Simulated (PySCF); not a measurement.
An unknown gives this computed stick spectrum. The calculation used TDDFT wB97X-D/def2-SVPD, vertical, gas phase, core orbitals frozen in the response in PySCF 2.14.0, density-fitted response routines. Geometries: PBE0-D3(BJ)/def2-SVP, one conformer each.

```csv
state,E (eV),λ (nm),f
S1,5.28,234.9,0.418
S2,5.69,217.9,0.137
S3,6.06,204.7,0.158
S4,6.67,185.9,0.0000
S5,7.07,175.2,0.0014
S6,7.12,174.2,0.018
S7,7.19,172.3,0.014
S8,7.35,168.7,0.337
S9,7.76,159.8,0.016
S10,7.84,158.2,0.040
```

Triplets computed (Tamm–Dancoff): 3.00, 3.99, 4.99, 5.74 eV.

**Question.** Which structure fits? All have the formula C7H10.
A. `CC1=CCC=CC1`
B. `C(/C(=C)C=C)=C\C`
C. `C1=C[C@H]2CC[C@@H]1C2`

**Answer.** B. Its S1, at 5.28 eV, is the lowest among the candidates; the nearest of the others has S1 at 6.07 eV. S1 is HOMO→LUMO (93%). Löwdin shares by element: HOMO carbon 69% or more (atoms not listed hold the other 31%); LUMO carbon 67% or more (atoms not listed hold the other 33%). At the same level the other candidates give, for their lowest levels:
- `C1=C[C@H]2CC[C@@H]1C2`: 6.62 eV (f 0.131); 7.04 eV (f 0.045); 7.63 eV (f 0.012); 7.99 eV (f 0.000); 8.00 eV (f 0.000); T1 4.17 eV; HOMO -8.67, LUMO 2.13 eV
- `CC1=CCC=CC1`: 6.07 eV (f 0.004); 6.58 eV (f 0.002); 6.89 eV (f 0.052); 7.10 eV (f 0.006); 7.45 eV (f 0.002); T1 4.32 eV; HOMO -8.29, LUMO 2.22 eV

The values belong to the conformer `[CH2:1]=[CH:2][C:3](=[CH2:4])/[CH:5]=[CH:6]/[CH3:7]`: C1–C2–C3–C4 -156°, C2–C3–C5–C6 24°.

Run times: 3 timed runs behind this (TDDFT wB97X-D/def2-SVPD; inputs of 17 atoms) took 64 s to 1.9 min of wall time each, on one thread (processor not recorded).
